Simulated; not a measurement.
System: promethium atom, Pm, charge 0, multiplicity 6.

Basis-set convergence of Hartree-Fock and CCSD(T) correlation energies (hartree) with the program. Valence correlation only, unless marked. Open shells are spin-unrestricted. The reference in both sets is a nearly spin-pure local Hartree-Fock minimum (<S²> = 8.76), not the lowest unrestricted solution: spin-contaminated ones lie lower, at -606.52531 (def2-TZVPP, <S²> = 9.00) and -606.52965 (def2-QZVPP, <S²> = 9.07). Spin-orbit coupling is left out. Frozen are the shells of the preceding noble gas and the d and f shells that filled before the atom's block. Past Kr the def2 sets carry scalar-relativistic core potentials.

```json
[
 {"basis": "def2-TZVPP", "functions": "102", "E(HF)": "-606.51923", "E(corr, CCSD(T))": "-0.11499"},
 {"basis": "def2-QZVPP", "functions": "138", "E(HF)": "-606.52154", "E(corr, CCSD(T))": "-0.12004"}
]
```

Extrapolating the two largest sets (X = 3 and 4) as X^-3: E(corr) = (64·(-0.12004) - 27·(-0.11499))/37 = -0.1237 Eh, an estimate of the basis-set limit. The largest set recovers 97.0 % of it, the smallest 92.9 %.
